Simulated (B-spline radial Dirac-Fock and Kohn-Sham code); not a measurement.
## Magnetic form factor of the 4f shell of Po²⁶⁺

System: the Po²⁶⁺ ion in the configuration [Kr] 4d10 4f12.

Input file task.json (cfg lists n, l and occupation; rrms is the nuclear radius in fm):

```json
{"items": [{
  "Z": 84,
  "q": 26,
  "cfg": [[1, 0, 2], [2, 0, 2], [2, 1, 6], [3, 0, 2], [3, 1, 6], [3, 2, 10], [4, 0, 2], [4, 1, 6], [4, 2, 10], [4, 3, 12]],
  "A": 209,
  "rrms": 5.5628,
  "do": ["scatter"],
  "s": [0.0, 0.05, 0.1, 0.15, 0.2, 0.25, 0.3, 0.35, 0.4, 0.45, 0.5, 0.6, 0.7, 0.8, 0.9, 1.0, 1.1, 1.2, 1.4, 1.6, 1.8, 2.0, 2.5, 3.0, 3.5, 4.0, 5.0, 6.0],
  "pz": [0, 0.1, 0.2, 0.3, 0.4, 0.5, 0.6, 0.8, 1.0, 1.2, 1.4, 1.6, 1.8, 2.0, 2.5, 3.0, 4.0, 5.0, 7.0, 10.0, 15.0, 20.0, 30.0, 40.0, 60.0, 100.0],
  "hv_scatter": [1000, 2000, 10000, 17479.3, 50000, 100000, 200000, 500000]
}]}
```

Launch: `python xray_run.py task.json out`

Method: Dirac-Fock orbitals of the configuration average with a finite nucleus. Computed with an atomic code on a B-spline grid. ⟨j_K⟩ is the integral of the 4f radial density with the spherical Bessel function j_K(4πsr), s = sin θ/λ.

Hund's rules give S = 1, L = 5, J = 6 for 4f12, so g = 1.167, and the dipole approximation is F = ⟨j0⟩ + C₂⟨j2⟩ with C₂ = (2 − g)/g = 0.714.

```
s (Å⁻¹)    ⟨j0⟩    ⟨j2⟩    ⟨j4⟩    ⟨j6⟩  F (dipole)
      0  1.0000  0.0000  0.0000  0.0000      1.0000
   0.05  0.9967  0.0013  0.0000  0.0000      0.9976
    0.1  0.9867  0.0053  0.0000  0.0000      0.9905
   0.15  0.9704  0.0118  0.0001  0.0000      0.9788
    0.2  0.9480  0.0206  0.0002  0.0000      0.9627
   0.25  0.9200  0.0314  0.0004  0.0000      0.9424
    0.3  0.8868  0.0441  0.0009  0.0000      0.9183
   0.35  0.8492  0.0582  0.0015  0.0000      0.8908
    0.4  0.8078  0.0733  0.0025  0.0001      0.8602
   0.45  0.7633  0.0892  0.0039  0.0001      0.8270
    0.5  0.7165  0.1053  0.0057  0.0002      0.7917
    0.6  0.6187  0.1370  0.0108  0.0006      0.7166
    0.7  0.5198  0.1659  0.0178  0.0013      0.6383
    0.8  0.4245  0.1899  0.0267  0.0024      0.5601
    0.9  0.3363  0.2077  0.0371  0.0043      0.4846
      1  0.2575  0.2189  0.0485  0.0068      0.4139
    1.1  0.1895  0.2236  0.0602  0.0102      0.3491
    1.2  0.1324  0.2223  0.0717  0.0143      0.2912
    1.4  0.0493  0.2057  0.0916  0.0243      0.1963
    1.6  0.0004  0.1775  0.1052  0.0357      0.1272
```

Radial moments of the shell: ⟨r²⟩ = 0.1813, ⟨r⁴⟩ = 0.05589, ⟨r⁶⟩ = 0.02645 in powers of bohr.
